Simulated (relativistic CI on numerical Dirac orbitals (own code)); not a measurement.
## Slater and spin-orbit integrals, Rf LVII

Method of calculation: Dirac-Coulomb-Breit CI, separate exchange-only KLI orbitals for each configuration, model QED, unscaled Slater integrals (own radial code, finite nucleus).

Slater integrals F^k, G^k are unscaled and averaged over j, outside the closed core [Ar] 3d10; ζ comes from projecting the Hamiltonian with its Breit term on Σ l·s of the shell.

- 4s2 4p6 4d10 4f2: F^2(4f,4f) = 431760, F^4(4f,4f) = 283940, F^6(4f,4f) = 208490, ζ(4f) = 70040 cm⁻¹; <r>(4f) = 0.2479, <r^2>(4f) = 0.06956 (bohr units).
- 4s2 4p6 4d9 4f3: ζ(4d) = 321260, F^2(4f,4f) = 431180, F^4(4f,4f) = 283540, F^6(4f,4f) = 208190, F^2(4d,4f) = 373160, F^4(4d,4f) = 241680, G^1(4d,4f) = 365850, G^3(4d,4f) = 257060, G^5(4d,4f) = 190330, ζ(4f) = 69631 cm⁻¹; <r>(4d) = 0.2696, <r^2>(4d) = 0.08335, <r>(4f) = 0.2482, <r^2>(4f) = 0.06972 (bohr units).
- 4s2 4p5 4d10 4f3: ζ(4p) = 2.9302e+06, F^2(4f,4f) = 431170, F^4(4f,4f) = 283530, F^6(4f,4f) = 208190, F^2(4p,4f) = 380810, G^2(4p,4f) = 294820, G^4(4p,4f) = 218020, ζ(4f) = 69456 cm⁻¹; <r>(4p) = 0.2657, <r^2>(4p) = 0.08047, <r>(4f) = 0.2482, <r^2>(4f) = 0.06972 (bohr units).

Averages of the first 10 configurations, taken without configuration mixing, which lowers the lowest level and can move excited configurations by several eV; other configurations of the list can lie among them:

```json
{"Configuration": "4s2 4p6 4d10 4f2", "Parity": "even", "States": "91", "Average energy above the lowest level (eV)": "39.9"}
{"Configuration": "4s2 4p6 4d9 4f3", "Parity": "odd", "States": "3640", "Average energy above the lowest level (eV)": "464.3"}
{"Configuration": "4s2 4p5 4d10 4f3", "Parity": "even", "States": "2184", "Average energy above the lowest level (eV)": "1029.8"}
{"Configuration": "4s2 4p6 4d10 4f 5s", "Parity": "odd", "States": "28", "Average energy above the lowest level (eV)": "669.5"}
{"Configuration": "4s2 4p6 4d10 4f 5p", "Parity": "even", "States": "84", "Average energy above the lowest level (eV)": "915.7"}
{"Configuration": "4s 4p6 4d10 4f3", "Parity": "odd", "States": "728", "Average energy above the lowest level (eV)": "1605.0"}
{"Configuration": "4s2 4p6 4d10 5s2", "Parity": "even", "States": "1", "Average energy above the lowest level (eV)": "1318.1"}
{"Configuration": "4s2 4p6 4d9 4f2 5s", "Parity": "even", "States": "1820", "Average energy above the lowest level (eV)": "1088.9"}
{"Configuration": "4s2 4p6 4d10 5s 5p", "Parity": "odd", "States": "12", "Average energy above the lowest level (eV)": "1559.6"}
{"Configuration": "4s2 4p6 4d10 4f 5d", "Parity": "odd", "States": "140", "Average energy above the lowest level (eV)": "1161.3"}
```

Time and hardware: the calculation behind this took 1.1 s of wall time on one thread (processor not recorded).
